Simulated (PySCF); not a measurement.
Magnetisability: TiF4(en) (SMILES [F][Ti]1([F])([F])([F])<-[NH2]CC[NH2]->1)

Geometry:
```csv
atom,x (Å),y (Å),z (Å)
Ti1,-1.194,-1.193,0.004
F2,-0.935,-0.872,1.703
F3,-0.879,-0.939,-1.697
N4,1.036,-0.933,0.020
C5,1.389,0.429,-0.361
C6,0.432,1.390,0.353
N7,-0.932,1.037,-0.020
H8,1.350,-1.152,0.965
H9,1.412,-1.621,-0.628
H10,2.430,0.682,-0.110
H11,1.249,0.526,-1.442
H12,0.534,1.255,1.435
H13,0.686,2.430,0.096
H14,-1.156,1.350,-0.964
H15,-1.617,1.414,0.631
F16,-2.906,-0.898,-0.034
F17,-0.901,-2.905,0.047
```

Computed with GIAO HCTH407/def2-SVP (def2-TZVP on Ti) magnetisability, rotational g tensor and spin-rotation constants, non-relativistic, gas phase (PySCF 2.14.0). Geometry: GFN2-xTB.

Problem. How diamagnetic is it, and how anisotropic?

Solution. Isotropic -962 × 10⁻³⁰ J/T², or -57.9 × 10⁻⁶ cm³/mol; principal values -988, -986, -911 × 10⁻³⁰ J/T², anisotropy 76 × 10⁻³⁰ J/T² (root of half the summed squared differences of the principal values). The susceptibility is in cgs units.

Problem. Split it along the inertial axes a, b, c into diamagnetic and paramagnetic parts about the centre of mass, with the quadrupole moment.

Solution. 
| axis | χ (10⁻⁶ cm³/mol) | diamagnetic (10⁻⁶ cm³/mol) | paramagnetic (10⁻⁶ cm³/mol) | summed x² of all electrons (Å²) | quadrupole Θ (D Å) |
| --- | --- | --- | --- | --- | --- |
| a | -59.4 | -735.3 | 675.9 | 189.9 | +1.41 |
| b | -59.2 | -1117.3 | 1058.1 | 99.9 | +6.93 |
| c | -55.1 | -1229.4 | 1174.3 | 73.4 | -8.33 |

Anisotropies 2χaa − χbb − χcc = -4.4 and 2χbb − χaa − χcc = -4.0 × 10⁻⁶ cm³/mol. Θ is traceless in Buckingham's convention.

Problem. And the rotational g tensor?

Solution. 
| axis | rotational constant (GHz) | g | nuclear part | electronic part |
| --- | --- | --- | --- | --- |
| a | 1.7997 | -0.0394 | 0.5321 | -0.5715 |
| b | 1.1342 | -0.0267 | 0.5371 | -0.5638 |
| c | 1.0338 | -0.0219 | 0.5484 | -0.5703 |

Asymmetric top; isotopes 12C, 19F, 1H, 14N, 48Ti; no vibrational averaging.

Time and hardware: the PySCF run behind this (17 atoms in its input) took 62 s (wall time) on one thread of Arm Neoverse V1, with a peak memory of 1.1 GiB. The host was shared, so the time is rough.
